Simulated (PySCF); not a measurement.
C2H4Cl2Ge. Atoms are numbered in the order given.

```xyz
9

Ge     0.1242    -0.3153    -0.3809
Cl     0.4315     1.8170    -0.5039
Cl     1.3060    -1.0651     1.2609
C     -1.7352    -0.6319    -0.0069
C     -2.6233     0.3584     0.0992
H      0.6904    -0.9441    -1.6576
H     -2.0436    -1.6751     0.1309
H     -3.6780     0.1602     0.3181
H     -2.3305     1.4064    -0.0252
```

The structure is a stationary point at PBE0-D3(BJ)/def2-SVP. Other conformers were not sampled.

All values below come from PySCF with CAM-B3LYP/def2-TZVP.

ESP charges are fitted to the potential on shells at 1.4 to 2.0 van der Waals radii. Atomic charges (e):

```csv
atom,Mulliken,meta-Löwdin,IAO,ESP fit,Löwdin
Ge1,0.56,0.81,0.90,0.24,-0.01
Cl2,(withheld),-0.31,-0.32,-0.15,0.11
Cl3,(withheld),-0.31,-0.32,-0.16,0.10
C4,(withheld),-0.33,-0.41,-0.12,-0.37
C5,-0.22,-0.19,-0.25,-0.36,-0.19
H6,0.04,-0.06,-0.09,0.03,-0.04
H7,0.14,0.13,0.16,0.15,0.14
H8,(withheld),0.13,0.16,0.18,0.13
H9,(withheld),0.13,0.16,0.19,0.13
```

### Question
What belongs in the gaps? (The exact figures need the calculation; the answer reports its results.)

### Answer

- Cl2, Mulliken: -0.28
- Cl3, Mulliken: -0.29
- C4, Mulliken: -0.24
- H8, Mulliken: 0.14
- H9, Mulliken: 0.14
